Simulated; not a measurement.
Consider the ligand exchange at a B–S bond: `FBS` + `C[Si](C)(C)O` → `C[Si](C)(C)OBF` + H₂S.

Calculated with an electronic-structure code (gas phase, PBE0-D4/def2-TZVP geometries, no zero-point term in ΔE). CCSD(T)/CBS adds triple-zeta CCSD(T) − MP2 to the extrapolated MP2 energy (def2 sets, frozen cores). This one scheme is used for every species. DFT in def2-TZVPP. B3LYP here is the variant with VWN-RPA as its local correlation; programs differ in this. HSE06 is defined as in plane-wave codes. One conformer a species, not always the lowest.

(1) Is it downhill or uphill in electronic energy at CCSD(T)/CBS, and by how much? (Best estimate.)

(2) What do these levels give: LDA (SPW92), PBE-D4, revPBE-D4, PBE, PBE0, B3LYP, r2SCAN0, HSE06, CCSD/def2-SVP, HF/def2-QZVPP, MP2/def2-QZVPP, MP2/CBS(def2)? (Best estimate.)

Largest T1 diagnostic among the species: 0.014.

## Answers

(1) The calculation gave: Downhill: ΔE = -79.3 kJ/mol.

(2) Computed: LDA (SPW92) -72.6, PBE-D4 -67.7, revPBE-D4 -66.3, PBE -64.6, PBE0 -69.9, B3LYP -77.6, r2SCAN0 -76.5, HSE06 -69.7, CCSD/def2-SVP -94.5, HF/def2-QZVPP -93.9, MP2/def2-QZVPP -77.2, MP2/CBS(def2) -76.4 kJ/mol.

Leaving LDA and LC-ωPBE aside and taking each functional with its dispersion term where it has one, the values, not all of them listed here, spread over 22.4 kJ/mol, from BHLYP-D4 to revPBE-D4. LDA lies −8.0 kJ/mol from PBE without D4. In def2-TZVPP, CCSD(T) changes the Hartree–Fock value by +12.4 kJ/mol (the triples alone add +2.5 kJ/mol) and MP2 changes it by +15.3 kJ/mol. At CCSD(T), def2-SVP lies −13.9 kJ/mol from the extrapolated value and def2-TZVPP −0.7 kJ/mol.

Wall-clock times of runs on species here (3 to 17 atoms): CCSD(T)/def2-SVP single point (4 runs), 0.15 to 20 s each on 2 threads, plus one NVIDIA H100 GPU for one of the runs; CCSD(T)/def2-QZVPP single point (2 runs), 8 s to 3.1 min each on 2 threads. The processor wasn't recorded. Some GPUs were shared with other jobs. The program was a development build.
